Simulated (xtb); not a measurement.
Al2Br2F4, singlet, from a rough starting geometry (GFN-xTB shapes and energies of metal compounds can be far from the true ones); GFN2-xTB run with xtb.

Input for xtb:
```
$ xtb mol.xyz --gfn 2 --opt vtight --json

# file mol.xyz
8

Al     1.60599193     0.04308730    -0.06147755
Al    -1.52977623     0.01334609     0.03142692
Br    -0.03712659     1.81577019    -0.01183113
F      2.24472169    -0.04958259     1.48408300
F      2.22859264    -0.00733525    -1.44573785
Br     0.00718010    -1.76171433    -0.01136164
F     -2.23910204     0.04146129     1.44489921
F     -2.23550602    -0.02750178    -1.45108635
```

What the program printed (banner, timings and long lists left out):

```
   ID    Z sym.   atoms
    1   13 Al     1, 2
    2   35 Br     3, 6
    3    9 F      4, 5, 7, 8

           -------------------------------------------------
          |                Calculation Setup                |
           -------------------------------------------------

molecular fragmentation (1/2 indicates fragments):
11111112
# atoms in fragment 1/2:     7     1
 fragment masses (1/2) :      270.77       19.00
CMA distance (Bohr)    :   5.381
constraining FC (au)   :  0.0500

           -------------------------------------------------
          |                 G F N 2 - x T B                 |
           -------------------------------------------------

          ...................................................
          :                      SETUP                      :
          :.................................................:
          :  # basis functions                  56          :
          :  # atomic orbitals                  52          :
          :  # shells                           20          :
          :  # electrons                        48          :
          :  max. iterations                   250          :
          :  Hamiltonian                  GFN2-xTB          :
          :  restarted?                      false          :
          :  GBSA solvation                  false          :
          :  PC potential                    false          :
          :  electronic temp.          300.0000000     K    :
          :  accuracy                    1.0000000          :
          :  -> integral cutoff          0.2500000E+02      :
          :  -> integral neglect         0.1000000E-07      :
          :  -> SCF convergence          0.1000000E-05 Eh   :
          :  -> wf. convergence          0.1000000E-03 e    :
          :  Broyden damping             0.4000000          :
          :  net charge                          0          :
          :  unpaired electrons                  0          :
          ...................................................

 iter      E             dE          RMSdq      gap      omega  full diag
   1    -29.6584918 -0.296585E+02  0.228E+01    8.24       0.0  T
   2    -29.8058673 -0.147375E+00  0.101E+01    7.46       1.0  T
   3    -29.8331951 -0.273278E-01  0.758E+00    7.26       1.0  T
   4    -29.8345444 -0.134929E-02  0.235E+00    7.05       1.0  T
   5    -29.8361565 -0.161208E-02  0.127E+00    7.47       1.0  T
   6    -29.8396669 -0.351046E-02  0.590E-01    7.25       1.0  T
   7    -29.8397663 -0.993852E-04  0.413E-01    7.25       1.0  T
   8    -29.8395023  0.264006E-03  0.443E-01    7.34       1.0  T
   9    -29.8395945 -0.921395E-04  0.384E-01    7.21       1.0  T
  10    -29.8399838 -0.389298E-03  0.564E-02    7.26       1.0  T
  11    -29.8399891 -0.534901E-05  0.385E-02    7.26       1.0  T
  12    -29.8399950 -0.587126E-05  0.578E-03    7.27       6.1  T
  13    -29.8399949  0.292101E-07  0.538E-03    7.27       6.6  T
  14    -29.8399950 -0.930975E-07  0.878E-04    7.27      40.3  T
  15    -29.8399950  0.147747E-08  0.883E-04    7.27      40.0  T

   *** convergence criteria satisfied after 15 iterations ***

         :::::::::::::::::::::::::::::::::::::::::::::::::::::
         ::                     SUMMARY                     ::
         :::::::::::::::::::::::::::::::::::::::::::::::::::::
         :: total energy             -29.735041247101 Eh    ::
         :: gradient norm              0.149392287713 Eh/a0 ::
         :: HOMO-LUMO gap              7.271499730048 eV    ::
         ::.................................................::
         :: SCC energy               -29.839986638148 Eh    ::
         :: -> isotropic ES            0.142723494945 Eh    ::
         :: -> anisotropic ES          0.005456619898 Eh    ::
         :: -> anisotropic XC         -0.022483576906 Eh    ::
         :: -> dispersion             -0.007978632464 Eh    ::
         :: repulsion energy           0.104945391046 Eh    ::
[...]
 * total energy  :   -29.7436382 Eh     change       -0.8596970E-02 Eh
 * total energy  :   -29.7470068 Eh     change       -0.3368540E-02 Eh
 * total energy  :   -29.7472253 Eh     change       -0.2185319E-03 Eh
 * total energy  :   -29.7473437 Eh     change       -0.1183833E-03 Eh
 * total energy  :   -29.7473733 Eh     change       -0.2963462E-04 Eh
 * total energy  :   -29.7473870 Eh     change       -0.1364627E-04 Eh
 * total energy  :   -29.7473938 Eh     change       -0.6828548E-05 Eh
 * total energy  :   -29.7473975 Eh     change       -0.3685556E-05 Eh
 * total energy  :   -29.7473997 Eh     change       -0.2221594E-05 Eh
 * total energy  :   -29.7474004 Eh     change       -0.6853243E-06 Eh
 * total energy  :   -29.7474006 Eh     change       -0.2476613E-06 Eh
 * total energy  :   -29.7474007 Eh     change       -0.8532764E-07 Eh
   *** GEOMETRY OPTIMIZATION CONVERGED AFTER 13 ITERATIONS ***
         :: total energy             -29.747400709338 Eh    ::
[...]
        20        2.0000           -0.5212442             -14.1838
        21        2.0000           -0.5084543             -13.8357
        22        2.0000           -0.5029423             -13.6858
        23        2.0000           -0.5026314             -13.6773
        24        2.0000           -0.5014054             -13.6439 (HOMO)
        25                         -0.2313602              -6.2956 (LUMO)
        26                         -0.2016176              -5.4863
        27                         -0.1792131              -4.8766
        28                         -0.1650189              -4.4904
        29                         -0.1440711              -3.9204
        30                         -0.1361679              -3.7053
        31                         -0.1184862              -3.2242
        32                         -0.1131757              -3.0797
        33                         -0.0834950              -2.2720
        34                         -0.0782047              -2.1281
        35                         -0.0741932              -2.0189
       ...                                ...                  ...
        52                          1.4757317              40.1567
      -------------------------------------------------------------
                  HL-Gap            0.2700451 Eh            7.3483 eV
             Fermi-level           -0.3663828 Eh           -9.9698 eV

     #   Z          covCN         q      C6AA      α(0)
     1  13 Al       3.266     0.540    89.677    19.297
     2  13 Al       3.266     0.540    89.677    19.297
     3  35 Br       1.589    -0.019   185.535    21.962
     4   9 F        0.672    -0.261    11.901     4.072
     5   9 F        0.672    -0.261    11.903     4.073
     6  35 Br       1.589    -0.019   185.536    21.962
     7   9 F        0.672    -0.261    11.901     4.072
     8   9 F        0.672    -0.261    11.903     4.073

 Mol. C6AA /au·bohr⁶  :       3450.905622
 Mol. C8AA /au·bohr⁸  :     203755.028162
 Mol. α(0) /au        :         98.808974

Wiberg/Mayer (AO) data.
largest (>0.10) Wiberg bond orders for each atom

 ---------------------------------------------------------------------------
     #   Z sym  total        # sym  WBO       # sym  WBO       # sym  WBO
 ---------------------------------------------------------------------------
     1  13 Al   3.930 --     4 F    1.204     5 F    1.204     3 Br   0.691
                             6 Br   0.691     2 Al   0.125
     2  13 Al   3.930 --     7 F    1.204     8 F    1.204     3 Br   0.691
                             6 Br   0.691     1 Al   0.125
     3  35 Br   1.573 --     2 Al   0.691     1 Al   0.691
     4   9 F    1.294 --     1 Al   1.204
     5   9 F    1.294 --     1 Al   1.204
     6  35 Br   1.573 --     2 Al   0.691     1 Al   0.691
     7   9 F    1.294 --     2 Al   1.204
     8   9 F    1.294 --     2 Al   1.204
 ---------------------------------------------------------------------------

Topologies differ in total number of bonds
Writing topology from bond orders to xtbtopo.mol

molecular dipole:
                 x           y           z       tot (Debye)
 q only:        0.000       0.000      -0.007
   full:        0.000       0.000       0.004       0.009
molecular quadrupole (traceless):
                xx          xy          yy          xz          yz          zz
 q only:       -5.543       0.013       8.492       0.005      -0.034      -2.949
  q+dip:       -2.201       0.001      -1.952       0.014       0.018       4.153
   full:        1.655      -0.000       0.366      -0.009      -0.007      -2.020

optimized geometry written to: xtbopt.xyz

           -------------------------------------------------
          | TOTAL ENERGY              -29.747400709338 Eh   |
          | GRADIENT NORM               0.000078251606 Eh/α |
          | HOMO-LUMO GAP               7.348302133764 eV   |
           -------------------------------------------------
```
